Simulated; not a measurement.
Reactions of `C[CH2][Al]([F])[F]`.

Program: an electronic-structure code. Geometries: PBE0-D4/def2-TZVP. ΔE: electronic, gas phase. CCSD(T)/CBS adds triple-zeta CCSD(T) − MP2 to the extrapolated MP2 energy (def2 sets, frozen cores). This one scheme is used for every species. Functionals use def2-TZVPP. Triplets are unrestricted, without spin–orbit coupling. For Br outer-core shells are correlated without core-valence functions, which leaves a few kJ/mol of doubt a bond. Scalar relativity is left out up to krypton. One conformer a species, not always the lowest.

```
                                                         reaction  CCSD/CBS(def2) (eV)  ωB97M-V (eV)  ωB97X-V (eV)  revPBE-D4 (eV)  CCSD(T)/CBS(def2) (eV)
         `C[CH2][Al]([F])[F]` + HBr → `C[CH2][Al]([F])[Br]` + H–F                 0.20          0.23          0.24            0.19                    0.19
           `C[CH2][Al]([F])[F]` + HBr → `[F][Al]([F])[Br]` + `CC`                -1.67         -1.59         -1.61           -1.53                   -1.65
`C[CH2][Al]([F])[F]` + `C[SiH]` → `CC[SiH]` + `[CH3][Al]([F])[F]`                -0.07         -0.07         -0.06           -0.08                   -0.07
                     `C[CH2][Al]([F])[F]` → `[F][AlH][F]` + `C=C`                 1.42          1.49          1.54            1.49                    1.43
        `C[CH2][Al]([F])[F]` + `CCO` → `CC[O][Al]([F])[F]` + `CC`                -1.42         -1.35         -1.38           -1.27                   -1.39
      `C[CH2][Al]([F])[F]` + `C=C` → `C=C[CH2][Al]([F])[F]` + CH₄                -0.24         -0.30         -0.29           -0.34                   -0.27
         `C[CH2][Al]([F])[F]` + H₂O → `C[CH2][Al]([OH])[F]` + H–F                 0.50          0.48          0.49            0.47                    0.49
        `C[CH2][Al]([F])[F]` + NH₃ → `C[CH2][Al]([NH2])[F]` + H–F                 0.97          0.98          0.99            0.94                    0.96
   `C[CH2][Al]([F])[F]` → `[CH3][Al]([F])[F]` + `[CH2]` (triplet)                 4.21          4.34          4.43            4.26                    4.32
```

Largest T1 diagnostic: 0.013, for `[F][AlH][F]`.

Wall-clock times of runs on species here (2 to 12 atoms): revPBE-D4/def2-TZVPP single point (20 runs), 0.15 to 2.3 s each; PBE0-D4/def2-TZVPP single point (20 runs), 0.15 to 3.2 s each; B97M-V/def2-TZVPP single point (20 runs), 0.45 to 10 s each; wB97M-V/def2-TZVPP single point (20 runs), 0.55 to 13 s each; PBE0-D4/def2-TZVP relaxation (20 runs), 0.76 to 45 s each; PBE0-D4/def2-TZVP vibrational analysis (20 runs), 0.8 s to 2.7 min each. They ran on 2 to 4 threads of AMD EPYC 7R13 or Arm Neoverse V2 (where recorded). Some hosts were shared, and the program was a development build.
